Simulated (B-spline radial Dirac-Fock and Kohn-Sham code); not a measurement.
# Rn⁵⁶⁺: scattering cross sections and density moments

System: radon as Rn⁵⁶⁺ in the configuration 1s2 2s2 2p6 3s2 3p6 3d10 4s2.

These are calculated numbers from a radial B-spline solver; the model is Dirac-Fock densities.

* Sum of ⟨r⟩: 3.870 bohr
* Sum of ⟨r²⟩: 0.7442 bohr²
* Sum of ⟨1/r⟩: 578.11 per bohr
* Langevin diamagnetic susceptibility: -0.589 × 10⁻⁶ cm³/mol
* Lamb shielding (α²/3)Σ⟨1/r⟩: 10260 ppm

Coherent scattering is the Thomson cross section weighted by f₀², without anomalous dispersion; incoherent scattering is Klein-Nishina weighted by S. The Lamb formula is the non-relativistic shielding expression. Electron correlation is left out. A dash stands where the photon energy is too low for the impulse approximation behind that column.

| hν (keV) | coherent (b) | incoherent (b) | incoherent per electron (b) |
| --- | --- | --- | --- |
| 2 | 595.9 | – | – |
| 5 | 581.4 | – | – |
| 8.0478 | 555.9 | – | – |
| 17.4793 | 439.5 | 2.462 | 0.0821 |
| 20 | 406.3 | 2.915 | 0.0972 |
| 30 | 292.0 | 4.572 | 0.152 |
| 100 | 58.03 | 9.532 | 0.318 |
| 200 | 18.18 | 9.957 | 0.332 |
